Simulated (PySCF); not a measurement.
## What settings do to a single point of Eu(NH2)3

The sound run of Eu(NH2)3 (singlet in the valence; each metal's 4f electrons, 6 of them, lie in its core potential, out of spins and levels) uses PySCF 2.14.0, RKS PBE0, Eu lcecp-1-SVP with ECP52, N def2-SVP, H def2-SVP; non-relativistic Hamiltonian with scalar-relativistic core potentials where named; density fitting; no spin-orbit coupling, grid (50, 194), threshold 1e-8 Eh and 55 cycles, at the relaxed geometry:

```xyz
10

Eu   -0.0060   -0.0031    0.0190
N     2.2036   -0.0010    0.0028
H     2.8224    0.8074    0.0810
H     2.8270   -0.8041   -0.0934
N    -1.1037    1.9043    0.2241
H    -0.7021    2.8382    0.3217
H    -2.1146    2.0486    0.2304
N    -1.1061   -1.9053   -0.2169
H    -2.1170   -2.0481   -0.2395
H    -0.7035   -2.8369   -0.3292
```

There Eu1 has a Mulliken charge of 0.92 e and the dipole about the centre of mass is 0.05 D. Each run below changes one thing and starts from free metal ions and neutral atoms unless it says otherwise; with 55 cycles, smearing, a level shift and second-order steps follow where DIIS fails, and their cycles count. Energy shifts count from the sound run. On f atoms grids over 110 angular points are at least (60, 302).

```tsv
change	outcome	cycles	energy shift (eV)	largest force component (eV/Å)	charge on Eu1 (e)	dipole about the centre of mass (D)
start from a density of up to 30 smeared cycles (not counted)	converged	6	0.0000	0.01	0.92	0.05
cycle limit 3	not converged	3	–	–	–	–
```

One further run converged with energy shift (eV) 2.87, largest force component (eV/Å) 3.74, charge on Eu1 (e) 1.05, dipole about the centre of mass (D) 0.06. Which change was it?
A. all coordinates × 1.12
B. threshold 1e-05
C. H3 put 0.8 Å from Eu1, limit 97 cycles

A.

And the other changes listed?


```tsv
change	outcome	cycles	energy shift (eV)	largest force component (eV/Å)	charge on Eu1 (e)	dipole about the centre of mass (D)
threshold 1e-05	converged	6	0.0000	0.01	0.92	0.05
H3 put 0.8 Å from Eu1, limit 97 cycles	converged	11	38.15	137.04	1.08	3.64
```

Unsound on purpose, so not properties of the compound: H3 put 0.8 Å from Eu1, limit 97 cycles.

Forces carry noise of the integration grid, about 0.01 to 0.03 eV/Å.

An lcecp potential fixes the number of 4f electrons, so in runs with it no electron can move into or out of that shell.

Time and hardware: 7 timed runs behind this (inputs of 10 atoms; 1 unconverged or failed) lasted 1.3 s to 3.6 min of wall time each (median 5.1 s), on 2 threads of Arm Neoverse V1. The hosts were shared with other jobs, which can slow a run.
